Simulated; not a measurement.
All-electron atom: At II in [Hg] 6p4 (the NIST ground configuration).

Calculated with a radial shooting solver on a logarithmic mesh with Libxc functionals: Dirac Kohn-Sham, PBE, spin-unpolarised, spherical densities, point nucleus; open shells are shared between the two j in proportion to 2j + 1; speed of light set to 171.295 atomic units (1.25 times the physical value, a model run).

Energy parts (eV):
part                       energy
total                  -605299.25
kinetic                 665617.95
electron-nucleus      -1493848.97
Hartree                 233870.32
exchange-correlation    -10938.56

Orbitals (lengths in bohr, moments of r in powers of bohr; <r^-3> diverges for s and p1/2; r(max) is where P^2 peaks):
orbital     occ.  eigenvalue (eV)  <r^-3>   r(max)
1s1/2          2        -91358.42       -  0.01027
2s1/2          2        -16145.00       -  0.05819
2p1/2          2        -15544.20       -  0.04350
2p3/2          4        -14050.35   24760  0.04840
3s1/2          2        -3938.440       -   0.1615
3p1/2          2        -3659.945       -   0.1507
3p3/2          4        -3325.316    5771   0.1606
3d3/2          4        -2845.896    1026   0.1248
3d5/2          6        -2767.657   893.6   0.1276
4s1/2          2        -927.4674       -   0.3594
4p1/2          2        -804.4235       -   0.3567
4p3/2          4        -721.3774    1439   0.3764
4d3/2          4        -510.8978   233.2   0.3662
4d5/2          6        -493.6217   200.0   0.3723
4f5/2          6        -214.5246   46.58   0.3245
4f7/2          8        -210.2619   44.91   0.3273
5s1/2          2        -178.7276       -   0.7694
5p1/2          2        -135.0218       -   0.8020
5p3/2          4        -118.1403   290.9   0.8471
5d3/2          4         -51.8145   34.66   0.9529
5d5/2          6         -49.2916   29.34   0.9702
6s1/2          2         -25.7073       -    1.789
6p1/2    1.33333         -15.8210       -    2.047
6p3/2    2.66667         -13.9126   32.18    2.193
7s1/2          0          -5.1837       -    4.685

The highest occupied level is 6p3/2 at -13.913 eV. The density falls to 0.001 e/bohr^3 at r = 4.36 bohr.

Timing: the run behind this took 0.16 s of wall time on one thread (processor not recorded).
